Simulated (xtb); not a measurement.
silicon monosulfide (SSi), singlet, at a GFN2-xTB geometry. Base run: GFN1-xTB run with xtb.

Input for xtb:
```
$ xtb mol.xyz --gfn 1 --chrg 0 --uhf 0 --json

# file mol.xyz
2

Si    -0.00000000    -0.00000000    -1.06660351
S      0.00000000     0.00000000     0.93327807
```

Variants of this job, named by their change:

```tsv
change	ΔE vs base (eV)	SCF cycles	dipole (D)
base	0.00	9	4.88
charge = 2; multiplicity = 1	37.21	12	-
charge = 1; multiplicity = 4	19.10	8	-
charge = -1; multiplicity = 2	-4.74	10	-
charge = 0; multiplicity = 5	8.57	10	1.11
charge = 0; multiplicity = 3	3.35	9	3.60
charge = 1; multiplicity = 2	13.85	10	-
```

All states are at the same geometry, so the differences are vertical. In GFN-xTB differences between charges lack an empirical shift and aren't ionisation energies, and spin states lack spin polarisation.
